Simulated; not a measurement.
Reactions of C$_{2}$H$_{6}$GaN, SMILES `C=[C](N)[GaH2]`.

Calculated with an electronic-structure code (gas phase, PBE0-D4/def2-TZVP geometries, no zero-point term in ΔE). CCSD(T)/CBS is the MP2 limit (def2-TZVPP, def2-QZVPP) plus CCSD(T) − MP2 in def2-TZVPP, frozen cores. This one scheme is used for every species, atoms too. For atomizations the MP2-based limit and the directly extrapolated one differ by several kJ/mol either way, and by 10 to 25 for some Ge, Se and Sn compounds, so smaller differences from it don't rank the levels. DFT in def2-TZVPP. No spin–orbit coupling; open shells (•) take unrestricted orbitals. Spin–orbit coupling would lower the free atoms: a little for C; clearly for Ga. For Ga outer-core shells are correlated without core-valence functions, so the limit isn't a true one: a few kJ/mol of doubt a bond, and 10 to 20 or more in all where bonds break to atoms. Scalar relativity is left out up to krypton. One conformer a species, not always the lowest.

```
                                                      reaction  r2SCAN-D4 (kJ/mol)  HF/CBS(def2) (kJ/mol)
                  `C=[C](N)[GaH2]` + H₂ → `C=[CH][GaH2]` + NH₃                 -51                    -87
               `C=[C](N)[GaH2]` + H₂O → `C=[C](O)[GaH2]` + NH₃                  17                     15
                 `C=[C](N)[GaH2]` + H₂S → `C=C(N)S` + `[GaH3]`                  36                     37
                     `C=[C](N)[GaH2]` → 2 C• + Ga• + 6 H• + N•                3446                   2436
`C=[C](N)[GaH2]` + `[F][GaH2]` → `C=[C](N)[GaH][F]` + `[GaH3]`                  -7                     -5
```

(1) Give the CCSD(T)/CBS values in the same order. (An estimate is asked.)

Largest T1 diagnostic: 0.014, for `[F][GaH2]`.

Results:

(1) Computed: -66, 20, 46, 3440, -4 kJ/mol.

Wall times of runs on species here (2 to 10 atoms): PBE0-D4/def2-TZVPP single point (11 runs), 0.05 to 3.2 s each; r2SCAN-D4/def2-TZVPP single point (11 runs), 0.2 to 5.5 s each; CCSD(T)/def2-TZVPP single point (11 runs), 0.1 s to 3.1 min each; PBE0-D4/def2-TZVP relaxation (11 runs), 0.15 to 37 s each; MP2/def2-QZVPP single point (5 runs), 9 to 23 s each; PBE0-D4/def2-TZVP vibrational analysis (11 runs), 0.15 s to 2.3 min each. They ran on 2 to 4 threads of various AMD EPYC and Arm Neoverse processors (where recorded). Some hosts were shared with other jobs. The program was a development build.
